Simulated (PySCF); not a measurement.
**Relativistic terms along the 2-electron series**

Hartree-Fock calculated with PySCF 2.14 for the closed shells 1s1/2, each ion in its own even-tempered s, p basis with a Gaussian nucleus. DC is four-component Dirac-Coulomb; Gaunt and Breit enter at first order (for levels, after relaxing the spinors in their mean field); X2C-1e keeps the bare 1/r₁₂; QED is absent.

Interval 2p3/2 − 2p1/2 (empty levels) in eV:

| ion | bare X2C-1e | screened X2C-1e | DC | DC+Breit | bare/DC+Breit | screened/DC+Breit |
| --- | --- | --- | --- | --- | --- | --- |
| F⁷⁺ | 0.1659 | 0.1474 | 0.1345 | 0.1188 | 1.397 | 1.241 |
| Sc¹⁹⁺ | 7.108 | 6.768 | 6.549 | 6.253 | 1.137 | 1.082 |
| Ge³⁰⁺ | 42.38 | 41.03 | 40.21 | 39.04 | 1.086 | 1.051 |
| Ru⁴²⁺ | 162.8 | 159.0 | 156.8 | 153.5 | 1.061 | 1.036 |
| Cs⁵³⁺ | 422.3 | 414.2 | 409.9 | 402.9 | 1.048 | 1.028 |
| Dy⁶⁴⁺ | 934.0 | 918.6 | 911.4 | 898.2 | 1.040 | 1.023 |
| Ir⁷⁵⁺ | 1863 | 1836 | 1825 | 1802 | 1.034 | 1.019 |
| Db¹⁰³⁺ | 8412 | 8304 | 8288 | 8206 | 1.025 | 1.012 |

Q: Estimate the missing row, Th⁸⁸⁺.

A: The calculation gives bare X2C-1e 3867; screened X2C-1e 3815; DC 3799; DC+Breit 3757; bare/DC+Breit 1.029; screened/DC+Breit 1.015.

The bare one-electron operator overshoots most at low Z (ratio 1.40 for F⁷⁺, 1.03 for Db¹⁰³⁺), because the two-electron spin-orbit terms, set mainly by the inner electrons, fall against the nuclear term as σ/Z; here (ratio − 1) × Z is 3.6 for the first ion and 2.6 for the last. From Z = 21 to 105 the DC+Breit interval grows as Z to the power 4.46.

Time and hardware: 9 timed runs behind this needed 43 s to 2.5 min of wall time each (median 1.9 min), on one thread of various AMD EPYC, Arm Neoverse and Intel Xeon processors. The hosts were shared, so the times are rough.
